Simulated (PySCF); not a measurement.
Telling isomers of C$_{8}$H$_{9}$F$_{3}$ apart by NMR

PySCF 2.14.0 with density-fitted response routines calculation with geometry: PBE0-D3(BJ)/def2-SVP, couplings computed with B3LYP/pcJ-1 (spin–dipole term left out of most H,H and C,H couplings) and NMR shieldings at PBE0/pcSseg-1/GIAO; one conformer, no solvent model, averaged over atoms made equivalent by symmetry, fast rotation or ring inversion, relativity neglected.

δ = σ(ref) − σ, references computed at the same level: TMS for 1H (σ = 31.27 ppm), 13C (σ = 184.41 ppm). Multiplet labels drop J under 1 Hz and among equivalent protons, and merge close values. Unscaled 3J(H,H) run several per cent high. Vicinal couplings that depend on rotamer populations or ring flexing (ring, CH–CH, X–H and H–F types) are those of the one conformer. One-bond C–F couplings are unscaled and too large by tens of Hz. Shifts are as computed. Against solution values, carbons near 30 ppm lie about +2 ppm off and those near 130 ppm about +5 ppm (rms about the fit 1.9 ppm; single classes can miss by 10 ppm). Of 1328 compounds with measured shifts, 309 miss one by over three times the rms of a fit or turn the order of signals round; such compounds aren't used in these exercises. Signals without a measured value on file couldn't be tested in this way; 1H shifts scatter by 0.2 ppm about their fit, and single ones miss by 0.5 ppm.

(1) Tabulate the signals of `FC(F)=C(F)[C@@H]1C[C@@H]2CC[C@@H]21`, `C=C[C@@H]1CC(=C)[C@H]1C(F)(F)F`, `C=C(/C=C\C)C(=C)C(F)(F)F`, `C=C[C@@H]1CC(=C)[C@@H]1C(F)(F)F` and their relative energies.

(2) What is the quickest way to tell C=C[C@@H]1CC(=C)[C@H]1C(F)(F)F from C=C(/C=C\C)C(=C)C(F)(F)F?

(3) What is the quickest way to tell C=C(/C=C\C)C(=C)C(F)(F)F from C=C[C@@H]1CC(=C)[C@@H]1C(F)(F)F?

Answers

(1) 
| SMILES | carbon types | δC | δH | E rel. (kcal/mol) |
| --- | --- | --- | --- | --- |
| FC(F)=C(F)[C@@H]1C[C@@H]2CC[C@@H]21 | 2×C 3×CH 3×CH2 | 161.9, 135.6, 40.3, 33.2, 32.1, 31.4, 29.6, 22.7 | 3.19 (m, 1H), 2.76 (m, 1H), 2.65 (m, 1H), 2.51 (m, 1H), 2.46 (m, 1H), 2.43 (m, 1H), 2.36 (m, 1H), 2.26 (m, 1H), 1.99 (m, 1H) | 26.3 |
| C=C[C@@H]1CC(=C)[C@H]1C(F)(F)F | 2×C 3×CH 3×CH2 | 149.1, 147.4, 130.5, 125.1, 117.4, 53.5, 38.2, 38.1 | 5.94 (m, 1H), 5.63 (dtq, 1H), 5.46 (dd, 1H), 5.41 (tdq, 1H), 5.37 (dd, 1H), 2.96 (m, 1H), 2.72 (m, 1H), 2.72 (m, 1H), 2.44 (m, 1H) | 0.0 |
| C=C(/C=C\C)C(=C)C(F)(F)F | 3×C 2×CH 2×CH2 1×CH3 | 146.5, 146.3, 139.9, 138.1, 130.7, 128.7, 127.6, 20.3 | 6.36 (d of sext, 1H), 6.28 (t, 1H), 6.13 (dqt, 1H), 5.83 (qd, 1H), 5.79 (dqd, 1H), 5.59 (dqt, 1H), 1.58 (dd, 3H) | 0.9 |
| C=C[C@@H]1CC(=C)[C@@H]1C(F)(F)F | 2×C 3×CH 3×CH2 | 148.4, 146.5, 131.4, 125.6, 120.1, 53.2, 40.6, 39.0 | 6.37 (m, 1H), 5.57 (m, 1H), 5.50 (m, 1H), 5.46 (dd, 1H), 5.39 (dd, 1H), 3.09 (m, 1H), 2.86 (m, 1H), 2.81 (m, 1H), 2.74 (m, 1H) | 1.6 |

Energies are electronic energies at PBE0/pcSseg-1 on these geometries, without zero-point or thermal terms, each for the one conformer computed, which needn't be the lowest.

(2) Both give the same number of carbon signals, but DEPT or the intensities differ. The first has an allylic sp3 CH at 53.5 ppm, the second an allylic methyl carbon (CH3) at 20.3 ppm. Their most deshielded carbons lie at 149.1 and 146.5 ppm. In the proton spectra the most deshielded non-exchanging signals are 5.94 (m, 1H) and 6.36 (d of sext, J = 12.9, 2.3 Hz, 1H).

(3) Both give the same number of carbon signals, but DEPT or the intensities differ. The first has an allylic methyl carbon (CH3) at 20.3 ppm, the second an allylic sp3 CH at 53.2 ppm. Their most deshielded carbons lie at 146.5 and 148.4 ppm.

Wall times with 20 atoms in the input: PBE0/pcSseg-1 NMR shielding (4 runs), 15 to 66 s each; B3LYP/pcJ-1 indirect spin-spin coupling (4 runs), 55 s to 4.2 min each. They ran on 2 threads of AMD EPYC 9R45 or Intel Xeon Platinum 8259CL. The times give a sense of scale, and aren't a controlled comparison. The hosts were shared, so the times are rough.
